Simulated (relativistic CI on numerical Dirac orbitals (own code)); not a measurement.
Np2+: what numerical and physical settings do to a radial Dirac CI calculation

Reference input:

```
atom Np  Z=93  charge=2  electrons=91
nucleus A=237  rms_radius_fm=5.7436
hamiltonian dirac-coulomb  breit=on  qed=on  c_scale=1
orbitals kli  potential=per-configuration
slater_scale 1
correlation none
mixing on
grid step=0.0125 r_max=107.9
scf mixing=0.4 start=green max_iterations=150 tolerance=2e-08 node_fill=0.05
configurations
  [Rn] 5f5
  [Rn] 5f4 7s
end
```

Computed lowest total energy -28779.68574 Ha, first excitation 1569.8 cm⁻¹, 31 SCF steps. Runs with settings changed; * marks those that are bad on purpose:

| Changed | Outcome | Lowest level | ΔE (Ha) | First excitation (cm⁻¹) | SCF steps | Message |
| --- | --- | --- | --- | --- | --- | --- |
| grid step 0.008 | converged | 5f⁴7s ⁶I7/2 | -0.000179 | 1569.8 | 31 |  |
| iteration limit 30, SCF tolerance 1e-10 | converged | 5f⁴7s ⁶I7/2 | -7.8e-09 | 1569.8 | 37 |  |
| Slater scale 0.6 | converged | 5f⁴7s ⁶I7/2 | 0.0513 | 1117.8 | 31 |  |
| SCF mixing 2.5 * | converged | 5f⁴7s ⁶I7/2 | -8.13e-09 | 1569.8 | 47 |  |
| node fill of the KLI weights 50 * | converged | 5f⁴7s ⁶I7/2 | 1.74 | 2117.9 | 35 |  |

With so few configurations and no correlation the model can put configurations in the wrong order; the tabulated ground configuration is [Rn] 5f5.
